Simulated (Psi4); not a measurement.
Someone meant to run HF/def2-SVP (Psi4) on disodium (Na2), singlet, at a GFN2-xTB geometry (such geometries of metal compounds can be far from the true shape).

The Psi4 input:
```
memory 2 GB

molecule {
0 1
Na   -0.00000000   -0.00000000   -1.36634921
Na    0.00000000    0.00000000    1.36634921
Na    0.00000000    0.00000000    1.36634921
}

set {
  basis def2-svp
}

energy('scf')
print_variables()
```

What the program printed (banner, timings and long lists left out):

```
Traceback (most recent call last):
  File "psi4", line 375, in <module>
  File "<string>", line 15, in <module>
  File "site-packages/psi4/driver/molutil.py", line 285, in geometry
  File "site-packages/qcelemental/molparse/from_string.py", line 277, in from_string
  File "site-packages/qcelemental/molparse/from_arrays.py", line 97, in from_input_arrays
  File "site-packages/qcelemental/molparse/from_arrays.py", line 352, in from_arrays
  File "site-packages/qcelemental/molparse/from_arrays.py", line 612, in validate_and_fill_geometry

qcelemental.exceptions.ValidationError: Following atoms are too close: [(1, np.int64(2), np.float64(0.0))]

Printing out the relevant lines from the Psithon --> Python processed input file:
    from psi4.driver.wrapper_database import database, db, DB_RGT, DB_RXN
    from psi4.driver.wrapper_autofrag import auto_fragments
    psi4_io = core.IOManager.shared_object()
    core.set_memory_bytes(2000000000)

--> geometry("""
    0 1
    Na   -0.00000000   -0.00000000   -1.36634921
    Na    0.00000000    0.00000000    1.36634921
    Na    0.00000000    0.00000000    1.36634921
    """)

!---------------------------------------------------------------------!
!                                                                     !
!  Following atoms are too close: [(1, np.int64(2), np.float64(0.0))] !
!                                                                     !
!---------------------------------------------------------------------!
```

Q: What went wrong, and how is it mended?

A: The line of atom 2 was pasted twice. The program stops before any SCF cycle: `qcelemental.exceptions.ValidationError: Following atoms are too close: [(1, np.int64(2), np.float64(0.0))]`. Mend: delete the second copy.
```diff
-Na    0.00000000    0.00000000    1.36634921
```
The mended run converges to -323.57860 Eh.
